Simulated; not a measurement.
Task: Coulomb parameter of the 4f shell of neutral gadolinium in the model configuration [Xe] 4f5 5d1 6s2 6p2, as a second difference U = [E(n + 0.5) + E(n - 0.5) - 2 E(n)] / (0.5)^2 with all orbitals relaxed. "Bare": the charge of the atom changes with n. "Screened": the 6p shell takes up the change at fixed total charge, which measures U(4f,4f) + U(6p,6p) - 2 U(4f,6p). Method: scalar-relativistic Kohn-Sham, PBE, spin-unpolarised, spherical densities, point nucleus; computed with a radial shooting solver on a logarithmic mesh with Libxc functionals. Estimate both.

Result: U(bare) = 17.161 eV, U(screened by 6p) = 10.933 eV, against the Slater integral F0(4f,4f) = 32.490 eV with frozen orbitals. The step up makes a negative ion, whose loosely bound charge lowers the bare value.

Timing: 5 timed runs behind this took 0.11 to 0.13 s of wall time each (median 0.12 s), on one thread (processor not recorded).
